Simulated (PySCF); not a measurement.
## Electric field gradients and quadrupole coupling constants

Species: C5H13OPSi.
SMILES with atom numbers: `[CH3:1][CH2:2]/[CH:3]=[CH:4]/[CH2:5][O:6][SiH2:7][PH2:8]` (hydrogens: H9, H10, H11 on C1; H12, H13 on C2; H14 on C3; H15 on C4; H16, H17 on C5; H18, H19 on Si7; H20, H21 on P8)

Cartesian coordinates in Å at the GFN2-xTB level; atoms count from 1:
```
atom  x, y, z in Å
C1    -3.3603    0.2263    0.5074
C2    -2.9050    0.5255   -0.9141
C3    -1.4783    0.1820   -1.2083
C4    -0.6004   -0.3415   -0.3694
C5     0.8182   -0.6518   -0.7294
O6     1.6791    0.0836    0.1026
Si7    3.2617   -0.1205    0.3303
P8     3.6860    1.5832    1.7004
H9    -4.4044    0.5052    0.6300
H10   -3.2604   -0.8337    0.7269
H11   -2.7690    0.7899    1.2242
H12   -3.5389   -0.0170   -1.6230
H13   -3.0445    1.5910   -1.1231
H14   -1.1745    0.3854   -2.2285
H15   -0.8514   -0.5456    0.6600
H16    1.0180   -1.7237   -0.5992
H17    1.0228   -0.3936   -1.7745
H18    4.0372    0.0141   -0.9097
H19    3.5490   -1.4610    0.8650
H20    5.0096    1.2263    1.8744
H21    3.2965    0.9340    2.8577
```

Field gradients from the PBE0/pcSseg-1 density (PySCF, non-relativistic), principal values in atomic units, ordered |Vxx| ≤ |Vyy| ≤ |Vzz|:

```csv
atom,Vxx,Vyy,Vzz
O6,-0.5196,-1.1913,1.7109
```

Q: Find the asymmetry η = (Vxx − Vyy)/Vzz and the couplings χ = eQV/h (234.96 MHz × Q in barn × V in au), with Q(17O) = −0.0256 b.

A: 
```tsv
atom	environment	nucleus	η	χzz (MHz)	χxx (MHz)	χyy (MHz)
O6	silyl ether oxygen	17O	0.39	-10.29	3.13	7.17
```

The tensor is traceless: Vxx + Vyy + Vzz = 0.

Q: What is Vzz at O6 in SI units (1 au = 9.71736 × 10²¹ V/m²)?

A: 1.7109 au = 16.625 × 10²¹ V/m².

Q: What couplings would deuterons (Q(2H) = 0.00286 b) have in place of the hydrogens, at this geometry?

A: 
| atom | bonded to | bond length (Å) | Vzz (au) | η | χzz (kHz) |
| --- | --- | --- | --- | --- | --- |
| H9 | C1 | 1.088 | 0.3161 | 0.02 | 212 |
| H10 | C1 | 1.087 | 0.3154 | 0.01 | 212 |
| H11 | C1 | 1.087 | 0.3152 | 0.01 | 212 |
| H12 | C2 | 1.095 | 0.2993 | 0.03 | 201 |
| H13 | C2 | 1.095 | 0.2995 | 0.03 | 201 |
| H14 | C3 | 1.084 | 0.3213 | 0.07 | 216 |
| H15 | C4 | 1.079 | 0.3297 | 0.07 | 222 |
| H16 | C5 | 1.098 | 0.2847 | 0.07 | 191 |
| H17 | C5 | 1.096 | 0.2892 | 0.06 | 194 |
| H18 | Si7 | 1.469 | 0.1555 | 0.03 | 104 |
| H19 | Si7 | 1.472 | 0.1540 | 0.03 | 103 |
| H20 | P8 | 1.382 | 0.2163 | 0.07 | 145 |
| H21 | P8 | 1.383 | 0.2154 | 0.06 | 145 |

The structure is a single GFN2-xTB conformer in the gas phase; no vibrational or solvent corrections. GFN2-xTB bond lengths can be off by several hundredths of an ångström, more for odd bonds, and the gradients follow them. These gradients aren't converged with respect to the basis.

The run behind these numbers computed NMR shieldings as well. The run took 1.9 min on one thread of an Intel Xeon at 2.50 GHz (shared host), and the process peaked at 0.88 GiB of memory.
